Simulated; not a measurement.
Saddle point of CH$_{16}$OSi$_{5}$, singlet (Si₄H₁₀ ([SiH3][SiH]([SiH3])[SiH3]) + CH₆OSi ([CH3][O][SiH3]) → Si₅H₁₂ ([SiH3][Si]([SiH3])([SiH3])[SiH3]) + CH₄O ([CH3][OH]); bonds formed: Si1–Si5, O2–H4; bonds broken: Si1–O2, H4–Si5), PBE0-D4/def2-TZVP structure:

```tsv
atom	x (Å)	y (Å)	z (Å)
Si1	0.2642	2.0346	-0.5628
O2	0.9813	0.8242	-1.7342
C3	2.2731	0.9334	-2.3737
H4	0.7592	-0.0177	-1.1923
Si5	-0.5245	-0.4945	0.4909
Si6	-2.6653	-1.0912	-0.2175
Si7	0.6092	-2.5046	0.8674
Si8	-0.7681	0.4218	2.6203
H9	0.7549	3.1349	-1.4569
H10	-1.1973	2.2588	-0.4794
H11	1.0264	2.2007	0.6956
H12	2.3786	1.9625	-2.7075
H13	2.2848	0.2558	-3.2246
H14	3.0598	0.6808	-1.6627
H15	-3.4794	0.1296	-0.4889
H16	-3.4117	-1.9148	0.7758
H17	-2.6013	-1.8697	-1.4886
H18	0.7823	-3.2594	-0.4096
H19	1.9793	-2.2351	1.3954
H20	-0.0682	-3.4185	1.8317
H21	0.5613	0.5494	3.2843
H22	-1.6536	-0.3767	3.5135
H23	-1.3450	1.7958	2.5237
```

Energies are electronic, without zero-point energy. Barriers and step energies count from the start structure reached by relaxing down the imaginary mode; all methods use the PBE0-D4 structures, on which another method's saddle can fall below an end. Program: an electronic-structure code. Basis: def2-TZVPP, with def2-QZVPP for the basis limit. Cores are frozen in the correlated methods. B3LYP uses VWN-RPA correlation. Extrapolation: Hartree–Fock as exp(−7.88 √X), correlation as X^−2.97.

```tsv
method	barrier (kJ/mol)	step energy (kJ/mol)
SPW92	143.3	45.9
PBE-D4	163.2	42.1
BLYP-D4	196.0	62.7
r2SCAN-D4	?	57.2
B97M-V	203.2	58.3
PBE0-D4	182.1	47.2
B3LYP-D4	209.9	65.7
r2SCAN0-D4	?	58.8
BHLYP-D4	233.4	72.0
CAM-B3LYP-D4	225.0	73.2
wB97X-V	219.7	63.7
wB97M-V	?	64.9
B2PLYP	214.8	69.8
PBE-QIDH	198.3	57.1
RPA on PBE	216.1	66.5
HF	289.3	91.3
MP2	202.8	65.0
CCSD	226.3	67.8
CCSD(T)	210.8	63.2
```

(1) Fill in the withheld barriers. (An estimate is asked for; the value comes from the calculation.)

No T1 diagnostic of these runs exceeds 0.014.

## Answers

(1) By the calculation: r2SCAN0-D4 198.7; wB97M-V 207.5; r2SCAN-D4 188.7 kJ/mol. Each is the energy of the saddle less that of the start structure, by the same method.

For comparison, the barrier by CCSD(T) at an estimated basis limit (MP2 extrapolated from triple and quadruple zeta, plus CCSD(T) − MP2 in triple zeta) is 209.5 kJ/mol.

Labels in which every atom is bracketed show which atoms are joined, not bond orders.

For scale, one of the runs: CCSD(T)/def2-TZVPP, 496 basis functions, launched by `dft run in.yaml --threads 4 --pin off --events-out ev --progress --plain --max-ram 46080MiB --backend cuda --devices 0, --max-vram 37GiB`. The run took 35 s on 4 CPU threads of an AMD EPYC 7R13 and a share of one NVIDIA H100 (shared host), with 1.3 GiB of host memory at its peak.
